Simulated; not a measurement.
The input (input.yaml):

```yaml
crystal:
  periodic: [false, false, false]
  atoms:
    - { symbol: B, position_ang: [-0.112566, -0.493415, -0.124502] }
    - { symbol: F, position_ang: [-0.003998, -0.769455, 1.17406] }
    - { symbol: O, position_ang: [0.953614, -0.496406, -0.944626] }
    - { symbol: H, position_ang: [1.781022, -0.707754, -0.493798] }
    - { symbol: F, position_ang: [-1.310737, -0.220719, -0.609169] }
    - { symbol: H, position_ang: [0.221952, 2.371989, 0.820149] }
    - { symbol: H, position_ang: [0.189013, 1.889359, 1.407187] }
basis:
  gaussian: { orbitals: def2-SVP }
hamiltonian:
  xc: b3lyp
  dispersion: d4
neb:
  order_check: false
  images: 1
  f_tol: 0.05
  max_iterations: 60
  climbing: false
  final_atoms:
    - { symbol: B, position_ang: [-0.20177894, 0.59788813, -0.48905061] }
    - { symbol: F, position_ang: [0.33394291, -0.00523102, 2.282414] }
    - { symbol: O, position_ang: [1.05786031, 0.12771571, -0.27186142] }
    - { symbol: H, position_ang: [1.18458898, -0.7760329, -0.60171049] }
    - { symbol: F, position_ang: [-1.09284188, -0.18472154, -1.08416809] }
    - { symbol: H, position_ang: [-0.47890311, 1.71687108, -0.16391928] }
    - { symbol: H, position_ang: [0.91543173, 0.09710954, 1.55759688] }
  initial_path:
    images:
      - { positions_ang: [[-0.112566, -0.493415, -0.124502], [-0.003998, -0.769455, 1.17406], [0.953614, -0.496406, -0.944626], [1.781022, -0.707754, -0.493798], [-1.310737, -0.220719, -0.609169], [0.221952, 2.371989, 0.820149], [0.189013, 1.889359, 1.407187]] }
      - { positions_ang: [[-0.00083707, -0.00544132, 0.00842363], [0.02162378, 0.03204342, 1.6778518], [1.21064341, -0.01350286, -0.71293637], [1.51466619, -0.96671477, -0.85057674], [-1.15268507, -0.02752263, -0.63580942], [0.0628671, 1.41754406, 0.44557626], [0.06202166, 1.1371931, 1.29677184]] }
      - { positions_ang: [[-0.20177894, 0.59788813, -0.48905061], [0.33394291, -0.00523102, 2.282414], [1.05786031, 0.12771571, -0.27186142], [1.18458898, -0.7760329, -0.60171049], [-1.09284188, -0.18472154, -1.08416809], [-0.47890311, 1.71687108, -0.16391928], [0.91543173, 0.09710954, 1.55759688]] }
```

Launched with:

```bash
$ dft run input.yaml --threads 1 --pin off --max-ram 2048MiB --backend cpu --events-out ev --progress --plain --runs-dir out
```

Hardware: 1 thread of Intel(R) Xeon(R) Platinum 8175M CPU @ 2.50GHz (Skylake/Cascade Lake), on a shared host.

Question: Roughly how long does this run take, and how much memory?

Answer: 46 s, with a peak of 0.14 GiB, for 15 band iterations.
